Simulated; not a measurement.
One change: `[CH3][AlH][CH2][TeH]` becomes `B[SiH2][CH2][AlH][CH3]`.

PBE0-D4/def2-TZVP geometries, multiplicity 1. Each molecule was computed in one conformer, which needn't be the lowest.

Elements past krypton have def2 core potentials.

```json
{"property": "HOMO energy (B3LYP/def2-TZVPP) / eV", "`[CH3][AlH][CH2][TeH]`": "-6.40"}
{"property": "LUMO energy (PBE0/def2-TZVPP) / eV", "`[CH3][AlH][CH2][TeH]`": "-1.03"}
{"property": "HOMO–LUMO gap (ωB97M-V/def2-TZVPP) / eV", "`[CH3][AlH][CH2][TeH]`": "9.37"}
{"property": "HOMO energy (ωB97M-V/def2-TZVPP) / eV", "`[CH3][AlH][CH2][TeH]`": "-8.66"}
{"property": "LUMO energy (B3LYP/def2-TZVPP) / eV", "`[CH3][AlH][CH2][TeH]`": "-1.26"}
{"property": "LUMO energy (PBE/def2-TZVPP) / eV", "`[CH3][AlH][CH2][TeH]`": "-1.85"}
```

(1) What does the change do to each property? (Best estimate.)

## Answers

(1) The program gave:
```tsv
property	`B[SiH2][CH2][AlH][CH3]`	shift
HOMO energy (B3LYP/def2-TZVPP) / eV	-7.55	-1.15
LUMO energy (PBE0/def2-TZVPP) / eV	-2.00	-0.97
HOMO–LUMO gap (ωB97M-V/def2-TZVPP) / eV	9.91	0.54
HOMO energy (ωB97M-V/def2-TZVPP) / eV	-9.93	-1.27
LUMO energy (B3LYP/def2-TZVPP) / eV	-2.17	-0.91
LUMO energy (PBE/def2-TZVPP) / eV	-3.02	-1.17
```

With PBE0 the HOMO falls by 1.15 eV and the LUMO falls by 0.97 eV, so the gap widens by about 0.18 eV. PBE moves the HOMO by -0.98 eV and ωB97M-V by -1.27 eV.

B3LYP here is the variant with VWN-RPA as its local correlation; programs differ in this.

Spin–orbit coupling is left out; it splits and shifts lone-pair levels of the heavy atoms by tenths of an eV.

Positive LUMOs are unbound, so they and the gaps depend on the basis.

Wall-clock times of runs on species here (11 to 15 atoms): PBE0-D4/def2-TZVPP single point (2 runs), 3.4 to 5.5 s each; wB97M-V/def2-TZVPP single point (2 runs), 14 to 20 s each; PBE0-D4/def2-TZVP relaxation (2 runs), 32 to 88 s each. They ran on 4 threads of Arm Neoverse V1. The hosts were shared, so the times are rough. The program was a development build.
